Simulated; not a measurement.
The gradient vanishes at this geometry of C3H8Ge2, reached from a start meant as C3H8Ge2 (point group C1).

```xyz
13

Ge     2.0386    -1.0374     0.8602
C     -2.2705     0.0554    -0.0667
C     -0.8856     0.6218    -0.3869
C     -1.8002     1.4745    -0.0074
Ge     0.9218     0.2135    -0.9157
H      1.2613    -2.3369     1.1779
H      2.1233    -0.1834     2.1476
H      3.4746    -1.4173     0.4236
H      1.6748     1.5348    -1.2137
H      0.8700    -0.6442    -2.2056
H     -2.0725     2.5008     0.2147
H     -2.9154    -0.2732    -0.8916
H     -2.4200    -0.5081     0.8635
```
Charge 0, spin multiplicity 1.

Problem. Is this stationary point a minimum or a saddle point for PBE/def2-TZVP, restricted? Give the evidence from the Hessian.

Solution. Minimum. Modes (cm⁻¹): 44, 58, 70, 188, 240, 268 (the lowest ones). Another start of this set ends 5.29 kcal/mol lower at this level ([CH3][GeH2][C]1=[CH][GeH2]1; C1). The multiplicity was held at 1; other spin states were not compared, and one may lie lower.
